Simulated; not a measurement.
Computed with an electronic-structure code on PBE0-D4/def2-TZVP structures; ΔE is electronic, products minus reactants. CCSD(T)/CBS adds triple-zeta CCSD(T) − MP2 to the extrapolated MP2 energy (def2 sets, frozen cores). Functionals use def2-TZVPP. B3LYP here is the variant with VWN-RPA as its local correlation; programs differ in this. Elements past krypton have def2 core potentials. For Sn outer-core shells are correlated without core-valence functions, which leaves a few kJ/mol of doubt a bond. Each species was taken in one conformer, which may not be the lowest. Close contacts that the SMILES don't draw, and that count in the energies: Cl···Al 2.50 Å in `[CH3][Al]([AlH2])[CH2]Cl`.

Reaction (redistribution): `[NH2][SnH]([OH])[F]` + `[CH3][Al]([AlH2])[CH2]Cl` → `[OH][SnH]([F])[CH2]Cl` + `[CH3][Al]([NH2])[AlH2]`

(1) Is it downhill or uphill in electronic energy at CCSD(T)/CBS, and by how much? (An estimate is asked.)

(2) What do these levels give: PBE0-D4, ωB97M-V, PBE, r2SCAN, PBE0, B3LYP, HF/def2-TZVPP, MP2/def2-TZVPP, CCSD/def2-TZVPP, MP2/def2-QZVPP, MP2/CBS(def2), CCSD/CBS(def2)? (An estimate is asked.)

Largest T1 diagnostic among the species: 0.014.

Answers

(1) The calculation gave: Downhill: ΔE = -59.6 kJ/mol.

(2) The program gave: PBE0-D4 -55.4, ωB97M-V -56.0, PBE -57.0, r2SCAN -55.9, PBE0 -56.4, B3LYP -63.1, HF/def2-TZVPP -60.3, MP2/def2-TZVPP -59.5, CCSD/def2-TZVPP -60.6, MP2/def2-QZVPP -60.3, MP2/CBS(def2) -60.4, CCSD/CBS(def2) -61.5 kJ/mol.

Wall times of runs on species here (8 to 12 atoms): PBE0-D4/def2-TZVPP single point (4 runs), 2.9 to 7 s each; wB97M-V/def2-TZVPP single point (4 runs), 13 to 26 s each; PBE0-D4/def2-TZVP relaxation (4 runs), 36 s to 3.5 min each; CCSD(T)/def2-TZVPP single point (4 runs), 2.6 to 6.6 min each. They ran on 2 to 4 threads of various Arm Neoverse processors. The hosts were shared, so the times are rough. The program was a development build.
